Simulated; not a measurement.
Reaction (ligand exchange at the Al–C bond): `[CH3][Al]([OH])[O][SiH3]` + CH₃OH → `C[O][Al]([OH])[O][SiH3]` + CH₄

Gas-phase electronic energies from the program, PBE0-D4/def2-TZVP geometries. CCSD(T)/CBS adds triple-zeta CCSD(T) − MP2 to the extrapolated MP2 energy (def2 sets, frozen cores). This one scheme is used for every species. Functionals use def2-TZVPP. B3LYP here is the variant with VWN-RPA as its local correlation; programs differ in this. HSE06 is defined as in plane-wave codes. One conformer a species, not always the lowest.

`[CH3][Al]([OH])[O][SiH3]`:

```xyz
12

C     0.420    0.910   -2.035
Al   -0.132   -0.491   -0.823
O    -0.621   -1.988   -1.445
O    -0.142   -0.258    0.848
Si   -0.069    0.139    2.417
H     0.462    0.556   -3.067
H    -0.274    1.754   -1.996
H     1.406    1.300   -1.764
H    -0.908   -2.715   -0.896
H    -1.368    0.712    2.863
H     0.225   -1.065    3.241
H     1.000    1.147    2.656
```

CH₃OH:

Cartesian coordinates in Å:
```
C -0.275 -0.073 -0.215
O 0.997 -0.245 0.367
H -0.405 -0.875 -0.942
H -0.367 0.884 -0.743
H -1.085 -0.146 0.522
H 1.135 0.453 1.011
```

`C[O][Al]([OH])[O][SiH3]`:

Cartesian coordinates in Å:
```
C 1.977 -0.671 1.397
O 0.611 -0.965 1.482
Al -0.733 -0.539 0.574
O -2.260 -1.109 1.003
O -0.582 0.453 -0.767
Si -0.863 1.357 -2.086
H 2.311 -0.173 2.313
H 2.553 -1.595 1.286
H 2.214 -0.018 0.548
H -2.393 -1.675 1.761
H 0.424 1.888 -2.609
H -1.509 0.542 -3.149
H -1.751 2.503 -1.752
```

CH₄:

Cartesian coordinates in Å:
```
C 0.000 0.000 0.000
H -0.714 -0.118 -0.815
H 0.399 1.014 -0.011
H 0.815 -0.713 -0.125
H -0.500 -0.183 0.951
```

Q: Is it downhill or uphill in electronic energy at CCSD(T)/CBS, and by how much? (An estimate is asked.)

A: the program gave: Downhill: ΔE = -129.4 kJ/mol.

Q: What do these levels give: HSE06-D4, B2PLYP, PBE-QIDH, BLYP, B3LYP, r2SCAN0, HSE06, RPA@PBE/def2-TZVPP, HF/def2-SVP, CCSD(T)/def2-SVP, MP2/def2-TZVPP, CCSD/def2-TZVPP? (An estimate is asked.)

A: The calculation gave: HSE06-D4 -121.6, B2PLYP -133.7, PBE-QIDH -128.0, BLYP -128.3, B3LYP -130.9, r2SCAN0 -130.7, HSE06 -120.4, RPA@PBE/def2-TZVPP -129.9, HF/def2-SVP -144.2, CCSD(T)/def2-SVP -138.3, MP2/def2-TZVPP -134.0, CCSD/def2-TZVPP -132.9 kJ/mol.

Largest T1 diagnostic among the species: 0.012.

At CCSD(T), def2-SVP lies −8.9 kJ/mol from the extrapolated value and def2-TZVPP −1.8 kJ/mol. From PBE to PBE0 (25 % exact exchange), in def2-TZVPP and without D4, ΔE moves by −3.6 kJ/mol.

Wall times of runs on species here (5 to 13 atoms): CCSD(T)/def2-SVP single point (4 runs), 0.2 to 3.7 s each on 2 to 4 threads, plus one NVIDIA H100 GPU for one of the runs; PBE0-D4/def2-TZVPP single point (4 runs), 0.25 to 2.9 s each on 2 to 4 threads, plus one NVIDIA H100 GPU for one of the runs; PBE0-D4/def2-TZVP relaxation (4 runs), 0.85 to 54 s each on 2 to 4 threads, plus one NVIDIA H100 GPU for one of the runs; PBE0-D4/def2-TZVP vibrational analysis (4 runs), 1.7 s to 2.2 min each on 2 to 4 threads, plus one NVIDIA H100 GPU for one of the runs. They ran on AMD EPYC 7R13 or Intel Xeon at 2.6 GHz (where recorded). Some hosts and some GPUs were shared, and the program was a development build.
